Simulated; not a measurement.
Results of a calculation; reference values are marked as such.
The radon ion Rn2+, 84 electrons, occupied as [Xe] 4f14 5d9 6s2 6p5 (not the ground configuration). Level of theory: scalar-relativistic Kohn-Sham, PBE, spin-polarised, spherical densities, finite nucleus; open shells are filled with parallel spins first (spin-orbit coupling, left out, can overturn this in heavy ions); Fermi nuclear charge, rms radius 5.6915 fm (a radial shooting solver on a logarithmic mesh with Libxc functionals).

X-ray form factor f0, the Fourier transform of the density (f0(0) = 84):

sin(theta)/lambda (1/angstrom)  f0 (electrons)
0.05                                    82.961
0.1                                     80.146
0.15                                    76.262
0.2                                     72.035
0.25                                    67.935
0.3                                     64.152
0.4                                     57.509
0.5                                     51.756
0.6                                     46.699
0.8                                     38.516
1                                       32.314
1.25                                    26.255
1.5                                     21.625
2                                       16.061

The run behind this took 0.29 s (wall time) on one thread of Arm Neoverse V2. The host was shared, so the time is rough.
